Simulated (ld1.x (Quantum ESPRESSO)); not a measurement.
## Building the PAW potential for Kr (Z = 36) (BP86, scalar-relativistic).

ld1.x (Quantum ESPRESSO) 7.5 input, shortened:

```
&input
   title='Kr', zed=36., rel=1, dft='BP', iswitch=3,
   config='[Ar] 3d10 4s2 4p6'
 /
 &inputp
   pseudotype=3, lpaw=.true., tm=.true., lloc=-1, rcloc=1.00,
   nlcc=.true., new_core_ps=.true., rcore=0.95,
   which_augfun='BESSEL', rmatch_augfun=0.95
 /
6
4S  1  0   2.00   0.00  1.05  1.20  0.0
4S  1  0   0.00   0.05  1.05  1.20  0.0
4P  2  1   6.00   0.00  1.20  1.50  0.0
4P  2  1   0.00   0.05  1.20  1.50  0.0
3D  3  2  10.00   0.00  0.85  1.05  0.0
3D  3  2   0.00  -1.20  0.85  1.05  0.0
 &test
   configts(1)='3d10 4s2 4p6'
 /
```

All-electron outer shells of the reference configuration (BP86, scalar-relativistic, ld1.x):

```csv
shell,level (eV),outermost node (bohr),outermost maximum (bohr)
3s,-264.08,0.22,0.47
3p,-195.31,0.20,0.46
3d,-81.55,–,0.41
4s,-23.17,0.64,1.34
4p,-9.35,0.67,1.55
```

Results:

```json
{
 "Cutoffs needed": "140 Ry and 230 Ry (the cutoffs (Ry, on a coarse ladder) from which the occupation-weighted sum of valence levels, in a spherical-Bessel basis at the reference potential, stays within 10 and 1 mRy of its value at 400 Ry)",
 "Ghost test": "ghost state, extra bound levels that the all-electron valence spectrum of the same l lacks: s at -167.8 eV; a true bound ghost makes a file unfit for plane-wave use (spherical-Bessel basis up to 400 Ry, 20 bohr box)",
 "Configuration tests": "test run stopped at test 2 of 7 (negative rho)",
 "Lowest eigenvalue of the overlap operator": "0.13 (d channel)"
}
```

Generation and tests took about 1.1 s on one core of a shared server CPU.
